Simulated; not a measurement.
Reaction (ligand exchange at a Ga–N bond): `CO/C=[N]/[GaH2]` + `[OH][GeH3]` → `[GaH2][O][GeH3]` + `COC=N`

Isolated molecules relaxed with PBE0-D4/def2-TZVP; ΔE leaves out vibrations. CCSD(T)/CBS is the MP2 limit (def2-TZVPP, def2-QZVPP) plus CCSD(T) − MP2 in def2-TZVPP, frozen cores. DFT in def2-TZVPP. B3LYP here is the variant with VWN-RPA as its local correlation; programs differ in this. For Ga, Ge outer-core shells are correlated without core-valence functions, which leaves a few kJ/mol of doubt a bond. Scalar relativity is left out up to krypton. One conformer a species, not always the lowest.

Problem. Is it downhill or uphill in electronic energy at CCSD(T)/CBS, and by how much? (An estimate is asked.)

Solution. Computed: Downhill: ΔE = -41.3 kJ/mol.

Problem. What do these levels give: LDA (SPW92), r2SCAN-D4, B3LYP-D4, CAM-B3LYP-D4, ωB97M-V, revPBE, BLYP, r2SCAN0, CCSD/def2-SVP, MP2/def2-TZVPP, SCS-MP2/def2-QZVPP, CCSD/CBS(def2)? (Best estimate.)

Solution. The calculation gave: LDA (SPW92) -31.7, r2SCAN-D4 -39.4, B3LYP-D4 -39.0, CAM-B3LYP-D4 -40.8, ωB97M-V -41.8, revPBE -35.4, BLYP -37.9, r2SCAN0 -40.5, CCSD/def2-SVP -48.5, MP2/def2-TZVPP -41.3, SCS-MP2/def2-QZVPP -43.4, CCSD/CBS(def2) -42.3 kJ/mol.

Largest T1 diagnostic among the species: 0.015.

From BLYP to BHLYP (50 % exact exchange), in def2-TZVPP and without D4, ΔE moves by −5.0 kJ/mol. In def2-TZVPP, CCSD(T) changes the Hartree–Fock value by +5.9 kJ/mol (the triples alone add +1.1 kJ/mol) and MP2 changes it by +7.7 kJ/mol. At CCSD(T), def2-SVP lies −6.2 kJ/mol from the extrapolated value and def2-TZVPP −1.9 kJ/mol.

Wall times of runs on species here (6 to 11 atoms): PBE0-D4/def2-TZVPP single point (4 runs), 0.4 to 2.9 s each; CCSD(T)/def2-SVP single point (4 runs), 0.45 to 9 s each; MP2/def2-QZVPP single point (3 runs), 14 to 20 s each; PBE0-D4/def2-TZVP vibrational analysis (4 runs), 11 s to 2.4 min each. They ran on 2 to 4 threads of various Arm Neoverse and Intel Xeon processors. The hosts were shared, and the program was a development build.
